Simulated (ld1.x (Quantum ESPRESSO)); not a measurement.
**u(r) = r·R(r): atom against pseudo-atom (actinium)**

Columns: radius, all-electron u(r) and pseudo u(r) of the 6s shell (level -41.32 eV) of actinium in the configuration [Xe] 4f14 5d10 5f0 6s2 6p6 6d1 7s1.5 7p0.5; PBEsol, scalar-relativistic, TM scheme, ld1.x (Quantum ESPRESSO) 7.5.

| r (bohr) | all-electron | pseudo |
| --- | --- | --- |
| 0.132 | 0.2214 | -0.0296 |
| 0.265 | -0.3597 | -0.0646 |
| 0.398 | 0.0868 | -0.1106 |
| 0.530 | 0.4988 | -0.1741 |
| 0.663 | 0.4490 | -0.2633 |
| 0.795 | 0.1190 | -0.3819 |
| 0.928 | -0.2711 | -0.5289 |
| 1.060 | -0.5924 | -0.6863 |
| 1.193 | -0.8097 | -0.8282 |
| 1.325 | -0.9239 | -0.9227 |
| 1.458 | -0.9578 | -0.9564 |
| 1.590 | -0.9343 | -0.9342 |
| 1.723 | -0.8740 | -0.8740 |
| 1.855 | -0.7938 | -0.7938 |
| 1.988 | -0.7042 | -0.7042 |
| 2.120 | -0.6145 | -0.6145 |
| 2.252 | -0.5289 | -0.5289 |
| 2.385 | -0.4498 | -0.4498 |
| 2.518 | -0.3789 | -0.3789 |
| 2.650 | -0.3174 | -0.3174 |
| 2.782 | -0.2642 | -0.2642 |
| 2.915 | -0.2186 | -0.2186 |
| 3.048 | -0.1800 | -0.1800 |
| 3.180 | -0.1480 | -0.1480 |
| 3.312 | -0.1212 | -0.1212 |
| 3.445 | -0.0990 | -0.0990 |

(1) How many radial nodes do the two functions have?

(2) At about which radius was the pseudo-wave matched?

(3) Is the pseudo-wave norm-conserving?

Results:

(1) The all-electron 6s function has n − l − 1 = 5 (the table is too coarse to show those close to the nucleus); the pseudo-wave has 0, since the states of the same l below it are removed with the core.

(2) 1.75 bohr. The columns agree to 0.0005 from 1.59 bohr on; several derivatives are matched, so the curves merge somewhat inside the radius.

(3) Yes: the TM scheme keeps the norm inside the radius equal to the all-electron one, which fixes the energy derivative of the logarithmic derivative at the level.

Timing: the calculation behind this needed 3.9 s (wall time) on one thread (processor not recorded).
